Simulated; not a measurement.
Reaction (SMILES): CCCCF → CCC[CH]F + H atom (the C-H bond at the site shown breaks; other sites are not compared here)
Structures are relaxed separately at B3LYP-D3(BJ)/def2-TZVP, one conformer each, not searched for the lowest. Frequencies are from the program.
Geometry of the first species:
```
C
H 1 1.0944
H 1 1.0961 2 106.55
C 1 1.5115 2 108.74 3 -115.71
H 4 1.0921 1 111.64 2 59.42
H 4 1.0935 5 109.17 1 -123.81
F 4 1.4014 5 107.03 6 -115.40
C 1 1.5271 2 110.04 3 119.12
H 8 1.0923 1 108.99 2 65.26
H 8 1.0951 9 106.38 1 -117.47
C 8 1.5255 9 109.83 10 -118.63
H 11 1.0912 8 111.36 9 58.40
H 11 1.0926 12 107.71 8 121.97
H 11 1.0929 12 107.75 13 115.79
```

Wanted: bond dissociation energy (enthalpy at 298 K, with B3LYP-D3(BJ) rigid-rotor harmonic-oscillator terms), in kcal/mol. Valence correlation only, unless marked. UHF or UKS for open shells. No spin-orbit coupling. No relativistic terms. CBS marks a two-point X^-3 extrapolation of the correlation energy; Hartree-Fock from the larger set. [CCSD(T)-MP2]/basis is that difference in the basis named.

```tsv
level	program	bond dissociation energy (kcal/mol)	minus last row
HF/cc-pVTZ	unnamed code	74.8	-25.6
BLYP-D4/def2-TZVPD	unnamed code + dftd4	94.7	-5.7
PBE0/STO-3G	unnamed code	112.6	12.2
PBE0-D3(BJ)/def2-TZVP	unnamed code + dftd3	94.6	-5.8
PBE0-D4/def2-TZVP	unnamed code + dftd4	94.5	-5.9
CAM-B3LYP-D3(BJ)/def2-TZVPD	unnamed code + dftd3	97.1	-3.3
CAM-B3LYP-D4/def2-TZVPD	unnamed code + dftd4	97.1	-3.3
LC-wPBE-D4/def2-TZVPD	unnamed code + dftd4	94.5	-5.9
wB97M-V/def2-TZVPD	unnamed code	98.7	-1.7
B2GP-PLYP/def2-TZVPD	unnamed code	96.7	-3.7
B2PLYP-D3(BJ)/def2-TZVPD	unnamed code + dftd3	96.7	-3.7
MP2/STO-3G	unnamed code	103.7	3.3
CCSD/STO-3G	unnamed code	105.9	5.5
RI-MP2/CBS(cc-pVTZ,cc-pVQZ)+[CCSD(T)-MP2]/cc-pVDZ	unnamed code	100.9	0.5
RI-MP2/CBS(cc-pVTZ,cc-pVQZ)+[CCSD(T)-MP2]/cc-pVTZ	unnamed code	100.4	0.0
```
